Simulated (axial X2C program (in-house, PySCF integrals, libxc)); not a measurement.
Potential curves of DbS, 2c

Computed with an in-house relativistic program for diatomic molecules. Two-component (2c) means X2C with spin–orbit coupling and atomic mean-field two-electron Coulomb and Gaunt terms. Basis: Db dyall-cv3z [15s16p12d9f4g], S dyall-av3z [9s8p3d2f] (cores contracted in-house); Gaussian nuclei, density fitting, unrestricted open shells. Masses: Db 268 u (mass number), S 31.972 u.

State: Ω = 3/2 (⟨Sz⟩ = -0.46, ⟨Lz⟩ = 1.96 at BP86). Energies in cm⁻¹ from the fragments at the same level (Db + S). Fits are polynomials in 1 − R0/R over 0.85 to 1.23 times the lowest point R0.

| R (Å) | BP86 | PBE0 |
| --- | --- | --- |
| 1.8940 | -32814 | -31694 |
| 1.9811 | -41413 | -40005 |
| 2.0464 | -45211 | -43557 |
| 2.1117 | -47297 | -45374 |
| 2.1770 | -48064 | -45850 |
| 2.2532 | -47711 | -45132 |
| 2.3294 | -46383 | -43417 |
| 2.4274 | -43724 | -40233 |
| 2.5471 | -39645 | -35501 |
| 2.7212 | -33177 |  |
| 2.9607 | -24921 |  |
| 3.2655 | -16934 |  |

The state is one determinant whose occupation by symmetry is held fixed; it was picked as the lowest of a PBE0 search that is not exhaustive. Dissociation energies refer to the lowest single-determinant-based atoms at the same level and basis. Density functionals use the spin component along the axis (collinear). In 2c an atomic determinant is not the ground J level, so De misses part of the atomic spin–orbit lowering. This holds for BP86, PBE0. The functionals have no current-density term, which raises determinants with orbital currents, atoms included. The stretched end of a curve changes character and is left out.

Problem. Fit the BP86 curve near its minimum: give the equilibrium distance, the harmonic wavenumber and the well depth.

Solution. At BP86, 2c: Re = 2.192 Å, ωe ≈ 509 cm⁻¹, De = 5.96 eV to Db + S; Be follows as 0.123 cm⁻¹.

Problem. What are Re, ωe and De at the PBE0 level?

Solution. At PBE0, 2c: Re = 2.172 Å, ωe ≈ 537 cm⁻¹, De = 5.69 eV to Db + S; Be follows as 0.125 cm⁻¹.

Timing: of two timed runs behind this (inputs of 2 atoms), the shorter took 12 s of wall time and the longer 25 s, on 2 threads of Arm Neoverse V1. The hosts were shared, so the times are rough.
